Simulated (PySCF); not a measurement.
CH6BFO, neutral, multiplicity 1.

```xyz
10

B     -1.1512    -0.0179    -0.1066
H     -1.3997    -0.4393     1.0160
H     -1.7642    -0.4975    -1.0465
F     -0.8844     1.3231    -0.1690
C      1.4068    -0.4321     0.5776
O      0.3994    -0.7006    -0.4097
H      1.1355    -0.8807     1.5459
H      1.4431     0.6584     0.6777
H      2.3772    -0.8100     0.2256
H      0.2881    -1.6523    -0.5525
```

The structure is a stationary point at B3LYP-D3(BJ)/def2-SVP.

Method: HF/pcSseg-1 run with PySCF. Non-relativistic, no solvent.

**Question.** Give the absolute GIAO shielding of each atom: isotropic value and principal components (ppm). (The exact figures need the calculation; the answer reports its results.)

**Answer.** 
| atom | σ(iso) | σ11 | σ22 | σ33 | span |
|---|---|---|---|---|---|
| B1 | 102.9 | 90.5 | 106.0 | 112.1 | 21.7 |
| H2 | 28.5 | 25.9 | 28.4 | 31.2 | 5.3 |
| H3 | 28.4 | 25.6 | 27.9 | 31.7 | 6.1 |
| F4 | 393.8 | 298.6 | 358.7 | 524.1 | 225.4 |
| C5 | 139.8 | 109.5 | 123.8 | 186.0 | 76.6 |
| O6 | 307.3 | 245.4 | 286.1 | 390.2 | 144.8 |
| H7 | 28.3 | 24.6 | 26.1 | 34.1 | 9.5 |
| H8 | 27.5 | 23.3 | 26.7 | 32.4 | 9.2 |
| H9 | 28.1 | 23.9 | 26.1 | 34.3 | 10.3 |
| H10 | 29.9 | 20.1 | 25.6 | 44.1 | 24.0 |
